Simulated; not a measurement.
Values are calculated unless marked as measured or tabulated.
Ionisation ladder of samarium, from Sm22+ to Sm43+. Each ion is in the ground configuration listed by NIST, and IE = E(next ion) - E(this ion). Code: a radial shooting solver on a logarithmic mesh with Libxc functionals. Model: non-relativistic Kohn-Sham, PBE, spin-polarised, spherical densities, point nucleus; open shells are filled with parallel spins first (spin-orbit coupling, left out, can overturn this in heavy ions); relativity is left out, which matters for an element this heavy.

species,configuration,E (hartree),"IE, Delta-SCF (eV)",-e(HOMO) (eV),HOMO,<r> HOMO (bohr),"IE, NIST (eV)",kind,error (eV)
Sm22+,[Kr] 4d4,-9832.4305,705.11,685.97,4d up,0.578,702,theory,+3.1
Sm23+,[Kr] 4d3,-9806.5180,743.73,724.34,4d up,0.571,742,theory,+1.7
Sm24+,[Kr] 4d2,-9779.1865,782.79,763.19,4d up,0.565,782,theory,+0.8
Sm25+,[Kr] 4d1,-9750.4196,822.23,802.45,4d up,0.559,822,theory,+0.2
Sm26+,[Kr],-9720.2032,972.02,952.30,4p,0.556,976,theory,-4.0
Sm27+,[Ar] 3d10 4s2 4p5,-9684.4823,1011.4,991.72,4p down,0.551,1016,theory,-4.6
Sm28+,[Ar] 3d10 4s2 4p4,-9647.3154,1050.4,1030.9,4p down,0.547,1060,theory,-9.6
Sm29+,[Ar] 3d10 4s2 4p3,-9608.7145,1101.4,1081.0,4p up,0.543,1103,theory,-1.6
Sm30+,[Ar] 3d10 4s2 4p2,-9568.2385,1142.1,1121.8,4p up,0.539,1180,theory,-37.9
Sm31+,[Ar] 3d10 4s2 4p1,-9526.2672,1182.4,1162.3,4p up,0.535,1226,theory,-43.6
Sm32+,[Ar] 3d10 4s2,-9482.8147,1284.8,1264.9,4s,0.532,1332,theory,-47.2
Sm33+,[Ar] 3d10 4s1,-9435.5986,1329.9,1309.8,4s up,0.529,1381.6,semi-emp.,-51.6
Sm34+,[Ar] 3d10,-9386.7241,2383.6,2335.0,3d,0.225,2371,theory,+12.6
Sm35+,[Ar] 3d9,-9299.1293,2481.4,2432.3,3d down,0.223,2466,theory,+15.4
Sm36+,[Ar] 3d8,-9207.9398,2580.3,2530.7,3d down,0.221,2569,theory,+11.3
Sm37+,[Ar] 3d7,-9113.1161,2680.1,2630.1,3d down,0.219,2676,theory,+4.1
Sm38+,[Ar] 3d6,-9014.6235,2780.7,2730.3,3d down,0.217,2782,theory,-1.3
Sm39+,[Ar] 3d5,-8912.4339,2912.1,2859.6,3d up,0.214,2887,theory,+25.1
Sm40+,[Ar] 3d4,-8805.4157,3017.8,2964.8,3d up,0.212,3028,theory,-10.2
Sm41+,[Ar] 3d3,-8694.5147,3124.4,3070.9,3d up,0.210,3137,theory,-12.6
Sm42+,[Ar] 3d2,-8579.6938,3232.0,3178.1,3d up,0.208,3253,theory,-21.0
Sm43+,[Ar] 3d1,-8460.9206,3340.2,3286.0,3d up,0.207,3363,theory,-22.8

Reference values: NIST Atomic Spectra Database (exp. = measured, semi-emp. = semi-empirical, theory = theoretical value adopted there). The ionisation energy per charge of the ion left behind rises most, in proportion, at Sm34+ ([Ar] 3d10), from 39.116 to 68.102 eV. Relativity is left out here, which matters for elements this heavy. Open shells are spherical and high-spin; term and fine-structure splittings are not resolved.

Cost: 23 timed runs behind this took 0.13 to 0.21 s of wall time each (median 0.17 s), on one thread (processor not recorded).
